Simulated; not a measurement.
**Worked example: HF + C2H11NSi2 → NH3 + C2H9FSi2**

Species: HF (hydrogen fluoride), singlet; C2H11NSi2 `CC[SiH](N)[SiH3]`, singlet; NH3 (ammonia) `N`, singlet; C2H9FSi2 `CC[SiH](F)[SiH3]`, singlet. The partners trade F for NH2: H–F and Si–NH2 bonds give way to H–NH2 and Si–F.

Shapes, held fixed at every level: PBE0-D4/def2-TZVP. Flexible molecules stand in one conformer, not always the lowest. Programs: an electronic-structure code. The zero-point and thermal change to 298 K, harmonic and unscaled (PBE0-D4/def2-TZVP), is +3.7 kJ/mol.

At CCSD(T)/CBS estimate; 1 Eh = 2625.50 kJ/mol:

| species | energy (Eh) |
| --- | --- |
| HF | -100.395703 |
| C2H11NSi2 | -715.617843 |
| NH3 | -56.508800 |
| C2H9FSi2 | -759.537322 |

Work out ΔH(298 K) of the reaction at this level.


1. Products less reactants: (-56.508800) + (-759.537322) − [(-100.395703) + (-715.617843)] = -0.032576 Eh = -85.5 kJ/mol.
2. With the thermal change: -85.5 + (+3.7) = -81.8 kJ/mol.

Other levels give -100.2 (HF/def2-TZVPP) to -76.8 kJ/mol (SPW92/def2-TZVPP). No measured value is set beside it here. The CBS estimate extrapolates MP2 from def2-TZVPP and def2-QZVPP and adds CCSD(T) − MP2 in the triple-zeta set, cores frozen.

Timing: 32 of the runs behind this (inputs of 2 to 16 atoms) took 0.15 s to 8 min of wall time each (median 2.8 s), on 2 to 4 threads of AMD EPYC 7R13 or Intel Xeon Platinum 8175M (where recorded), plus one NVIDIA H100 GPU for 8 of the runs. Some hosts and some GPUs were shared, and the program was a development build.
